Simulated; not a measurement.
The same ligand exchange along the group B, Ga, In.

Program: an electronic-structure code. Geometries: PBE0-D4/def2-TZVP. ΔE: electronic, gas phase. CCSD(T)/CBS adds triple-zeta CCSD(T) − MP2 to the extrapolated MP2 energy (def2 sets, frozen cores). This one scheme is used for every species. def2 core potentials past Kr. For Ga, In outer-core shells are correlated without core-valence functions, which leaves a few kJ/mol of doubt a bond. Scalar relativity is left out up to krypton. One conformer a species, not always the lowest.

(1) Order these by ΔE at CCSD(T)/CBS, lowest first. (Estimate.)
A. `FB[SiH3]` + `OCS[SiH3]` → `[SiH3]OCS[SiH3]` + `BF`
B. `[F][GaH][SiH3]` + `OCS[SiH3]` → `[SiH3]OCS[SiH3]` + `[F][GaH2]`
C. `[F][InH][SiH3]` + `OCS[SiH3]` → `[SiH3]OCS[SiH3]` + `[F][InH2]`

Largest T1 diagnostic: 0.016, for `[F][InH2]`.

## Answers

(1) A (-1.14 eV), B (-0.63 eV), C (-0.48 eV).

Wall times of runs on species here: PBE0-D4/def2-TZVP vibrational analysis (8 runs), 2.1 s to 3 min each. They ran on 2 to 4 threads of Arm Neoverse V1 (where recorded). Some shared hosts; development build.
